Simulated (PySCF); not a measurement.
Vertical excitation energies

Species: MoO2(OMe)2, C2H6MoO4 (singlet state).
SMILES: `C[O][Mo](=[O])(=[O])[O]C`

Computed with PySCF, TDDFT CAM-B3LYP/def2-SVPD, vertical, gas phase, core orbitals frozen in the response, def2 core potentials past Kr. Isolated species at its PBE0-D3(BJ)/def2-SVP geometry, gas phase. Spin–orbit coupling is left out.

```csv
state,E (eV),E (kJ/mol),λ (nm),f,|μ| (D),"main configurations (H = HOMO, L = LUMO)"
S1,5.13,495,241.8,0.0035,0.43,"H→L+1 (48%), H→L (29%), H-3→L+1 (10%)"
S2,5.20,502,238.4,0.0013,0.26,"H-1→L (71%), H→L (18%)"
S3,5.20,502,238.3,0.0048,0.49,"H→L (32%), H→L+1 (24%), H-1→L (23%)"
S4,5.50,531,225.4,0.0003,0.13,"H-3→L (83%), H→L (12%)"
S5,5.74,554,216.1,0.0001,0.05,"H-4→L (61%), H-1→L+1 (32%)"
S6,5.79,559,214.1,0.015,0.83,"H-2→L (61%), H-3→L+1 (18%), H-5→L (10%)"
S7,5.93,572,209.0,0.0002,0.09,"H→L+2 (64%), H-4→L+1 (19%), H-3→L+2 (8%)"
S8,6.08,586,204.1,0.0001,0.07,"H-4→L+1 (68%), H→L+2 (13%), H-3→L+2 (9%)"
S9,6.12,591,202.5,0.0002,0.10,"H-5→L (68%), H-3→L+1 (23%)"
S10,6.17,595,201.0,0.0014,0.24,H-2→L+1 (90%)
```

Triplets, Tamm–Dancoff:

```
state  E (eV)  λ (nm)  main configurations (H = HOMO, L = LUMO)
   T1    4.45   278.8                    H→L (77%), H-3→L (13%)
   T2    4.82   257.3                H→L+1 (75%), H-3→L+1 (18%)
   T3    5.01   247.3                               H-1→L (91%)
   T4    5.09   243.5  H-1→L+1 (63%), H-4→L (12%), H-7→L+1 (9%)
```

The lowest singlet lies at 5.13 eV (242 nm, ultraviolet) and is very weak; its leading configuration is HOMO→LUMO+1 (48%). The strongest level in the table is S6 at 5.79 eV (214 nm, f = 0.015). S2/S3 lie within about 0.01 eV of each other. For S1 the Löwdin share of molybdenum is at most 8% in HOMO and 58% in LUMO+1; for S6 the Löwdin share of molybdenum is at most 9% in HOMO-2 and 57% in LUMO. Orbital energies (eV): HOMO-3 -10.54, HOMO-2 -10.42, HOMO-1 -10.27, HOMO -10.21, LUMO -1.01, LUMO+1 -0.52, LUMO+2 0.14. Of the 10 states listed, 1 reaches f = 0.01 and 5 stay under 0.0005. Only the lowest 10 singlets were computed, as vertical energies without vibronic structure.

Time and hardware: the TDDFT CAM-B3LYP/def2-SVPD run behind this (13 atoms in its input) took 5.7 min (wall time) on one thread of Arm Neoverse V2, with a peak memory of 1.3 GiB. The host was shared, so the time is rough.
